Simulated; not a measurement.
Correlation energies from several functionals, in hartree. Species: Bi3+ [Hg]; He [He]. All-electron calculation, non-relativistic Kohn-Sham, PBE, spin-polarised, spherical densities, point nucleus. Program: a radial shooting solver on a logarithmic mesh with Libxc functionals. Every spin shell is full or empty, so the densities are truly spherical. Functionals are evaluated on that one density, not self-consistently.

[
 {"functional": "PW92", "Bi3+": "-8.5235", "He": "-0.11173"},
 {"functional": "VWN5", "Bi3+": "-8.5580", "He": "-0.11212"},
 {"functional": "PZ", "Bi3+": "-8.5314", "He": "-0.11155"},
 {"functional": "PBE", "Bi3+": "-5.0126", "He": "-0.041064"},
 {"functional": "PBEsol", "Bi3+": "-5.6067", "He": "-0.051601"},
 {"functional": "LYP", "Bi3+": "-4.4178", "He": "-0.043690"},
 {"functional": "P86", "Bi3+": "-5.6298", "He": "-0.042972"},
 {"functional": "PW91", "Bi3+": "-5.3799", "He": "-0.044958"},
 {"functional": "AM05", "Bi3+": "-8.0394", "He": "-0.097180"},
 {"functional": "revTPSS", "Bi3+": "-5.0505", "He": "-0.045420"},
 {"functional": "SCAN", "Bi3+": "-5.0389", "He": "-0.037704"},
 {"functional": "r2SCAN", "Bi3+": "-5.0548", "He": "-0.037704"},
 {"functional": "B95", "Bi3+": "-6.2499", "He": "-0.041619"},
 {"functional": "Tao-Mo", "Bi3+": "-4.9044", "He": "-0.028575"}
]

Timing: of two timed runs behind this, the shorter took 0.07 s of wall time and the longer 0.31 s, on one thread (processor not recorded).
